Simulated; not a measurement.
Species: Rf+. Configuration: [Rn] 5f14 6d1 7p2 (not the ground configuration).

Method: Dirac Kohn-Sham, PBEsol, spin-unpolarised, spherical densities, finite nucleus; open shells fill j = l - 1/2 first; Fermi nuclear charge, rms radius 5.95 fm (estimated from 0.836 A^(1/3) + 0.57 fm); computed with a radial shooting solver on a logarithmic mesh with Libxc functionals.

Energy parts (eV):
| part | energy |
|---|---|
| total | -1053177.46 |
| kinetic | 1396876.87 |
| electron-nucleus | -2817820.52 |
| Hartree | 383995.49 |
| exchange-correlation | -16229.31 |

Orbitals (lengths in bohr, moments of r in powers of bohr; r(90%) holds 90 % of the orbital's charge):
\begin{tabular}{lrrrrrr}
orbital & occ. & eigenvalue (eV) & <r> & <r^4> & <r^2> & r(90%) \\ \hline
1s1/2 & 2 & -157083.4 & 0.01125 & 9.903e-08 & 0.0001815 & 0.0212 \\
2s1/2 & 2 & -30826.34 & 0.04626 & 0.00001251 & 0.002614 & 0.0741 \\
2p1/2 & 2 & -29919.78 & 0.03663 & 6.797e-06 & 0.001736 & 0.0632 \\
2p3/2 & 4 & -22731.90 & 0.04864 & 0.00001646 & 0.002888 & 0.0792 \\
3s1/2 & 2 & -8081.839 & 0.1214 & 0.0004455 & 0.01706 & 0.180 \\
3p1/2 & 2 & -7651.185 & 0.1130 & 0.0003666 & 0.01507 & 0.172 \\
3p3/2 & 4 & -5943.103 & 0.1344 & 0.0006950 & 0.02106 & 0.202 \\
3d3/2 & 4 & -5266.449 & 0.1151 & 0.0004256 & 0.01555 & 0.179 \\
3d5/2 & 6 & -4949.038 & 0.1211 & 0.0005052 & 0.01710 & 0.187 \\
4s1/2 & 2 & -2208.709 & 0.2613 & 0.008550 & 0.07731 & 0.375 \\
4p1/2 & 2 & -2004.306 & 0.2576 & 0.008399 & 0.07574 & 0.374 \\
4p3/2 & 4 & -1532.456 & 0.2978 & 0.01470 & 0.1008 & 0.429 \\
4d3/2 & 4 & -1211.185 & 0.2904 & 0.01440 & 0.09715 & 0.429 \\
4d5/2 & 6 & -1129.530 & 0.3016 & 0.01661 & 0.1046 & 0.445 \\
4f5/2 & 6 & -706.1505 & 0.2827 & 0.01470 & 0.09260 & 0.433 \\
4f7/2 & 8 & -682.9462 & 0.2880 & 0.01572 & 0.09596 & 0.440 \\
5s1/2 & 2 & -530.6785 & 0.5259 & 0.1337 & 0.3096 & 0.741 \\
5p1/2 & 2 & -443.6942 & 0.5389 & 0.1511 & 0.3266 & 0.765 \\
5p3/2 & 4 & -316.9708 & 0.6223 & 0.2689 & 0.4350 & 0.884 \\
5d3/2 & 4 & -189.9152 & 0.6731 & 0.3955 & 0.5146 & 0.976 \\
5d5/2 & 6 & -171.4137 & 0.7008 & 0.4662 & 0.5579 & 1.02 \\
6s1/2 & 2 & -87.0917 & 1.144 & 3.064 & 1.461 & 1.62 \\
6p1/2 & 2 & -59.9524 & 1.257 & 4.681 & 1.777 & 1.81 \\
6p3/2 & 4 & -39.3110 & 1.525 & 10.35 & 2.618 & 2.21 \\
5f5/2 & 6 & -29.2371 & 0.9271 & 2.108 & 1.033 & 1.45 \\
5f7/2 & 8 & -26.2457 & 0.9565 & 2.457 & 1.104 & 1.51 \\
6d3/2 & 1 & -11.7010 & 2.285 & 66.26 & 6.108 & 3.53 \\
6d5/2 & 0 & -10.5056 & 2.447 & 87.16 & 7.007 & 3.78 \\
7p1/2 & 2 & -8.8215 & 3.623 & 327.7 & 14.75 & 5.26 \\
7p3/2 & 0 & -6.8559 & 4.293 & 633.0 & 20.65 & 6.20 \\
\end{tabular}

The highest occupied level is 7p1/2 at -8.822 eV. The configuration is held as typed, so some empty levels lie below it. Summed over all electrons, <r^2> = 79.38 bohr^2, which gives a Langevin (diamagnetic) susceptibility term of -62.9 x 10^-6 cm^3/mol. The electron density at the nucleus is 1.716e+07 e/bohr^3.

Time and hardware: the calculation behind this took 0.33 s (wall time) on one thread (processor not recorded).
